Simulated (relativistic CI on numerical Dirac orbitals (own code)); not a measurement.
**What each ingredient does to the levels of Th⁷⁺**

Base calculation: Dirac-Coulomb-Breit CI, orbitals from a KLI potential per configuration, model QED, unscaled Slater integrals.

CI space (outside the closed core [Xe] 4f14 5d10): 6s²6p³, 6s6p⁴, 6s²6p²5f, 6s²6p²6d, 6p⁵, 6s6p³6d, 6s²6p²6f, 6s²6p5f6d, 6s²6p²7s, 6s²6p5f7s, 6s6p³5f, 6s²6p²6g, 6s6p²5f², 6s²6p5f², 6s²5f³, 6s²5f²6d, 6s6p5f²6d, 6s²5f²6f, 6s²5f²7s. Double excitations out of closed p, d and f shells are left out; levels of such configurations are missing from the list, as are those of other unlisted configurations, and high levels can miss mixing partners.

Variants: (1) configuration mixing switched off. Shifts of the energy above 6s²6p³ ²P°3/2, in cm⁻¹, for the lowest level and the first level of each name with at least 55 % of one term (blank where a level changes its place among those of its configuration and J or its character, or is not in the variant):

| Level | Base | Δ(1) |
| --- | --- | --- |
| 6s²6p³ ²P°3/2 | 0 | 0 |
| 6s²6p³ ²D°5/2 | 75047 | +3909 |
| 6s²6p³ ²P°1/2 | 92138 | +1830 |
| 6s²6p²5f ⁴F°3/2 | 193028 | -6066 |
| 6s²6p²5f ⁴G°9/2 | 193386 | -5359 |
| 6s6p⁴ ⁴P5/2 | 203286 | +12043 |
| 6s²6p²5f ⁴D°1/2 | 209083 | -4229 |
| 6s²6p²5f ²D°3/2 | 216657 | -5330 |
| 6s²6p²6d ⁴D1/2 | 270576 | -1295 |
| 6s²6p²6d ⁴F7/2 | 276812 | -2580 |
| 6s²6p5f² ⁴I°9/2 | 307607 | -4796 |
| 6s²6p5f² ⁴I°11/2 | 315950 | -4138 |
| 6s²6p5f² ⁴G°5/2 | 316520 | -4702 |

At this charge configurations can still be misplaced by up to about 7 % of their energy. Levels and lines within the n = 5 or 6 shells can be off by up to 10 % or somewhat more, and those that change n by about 2 %, since core polarisation is missing. Levels that differ in their count of f electrons can be misplaced by several ten thousand cm⁻¹, since the correlation energy of f electrons is missing or only estimated; rates across such gaps can be off by orders of magnitude.

Ionisation energy from the two ground configurations alone: base 94.81 eV. The NIST ASD value (theoretical) is 95 eV.

LS names give the leading component of a level, which can be under half, so a name can repeat, a term be missing and a line seem to break the LS rules.

Of two timed runs behind this, the shorter took 3.4 s of wall time and the longer 3.5 s, on one thread of Intel Xeon Platinum 8375C (Ice Lake). The hosts were shared, so the times are rough.
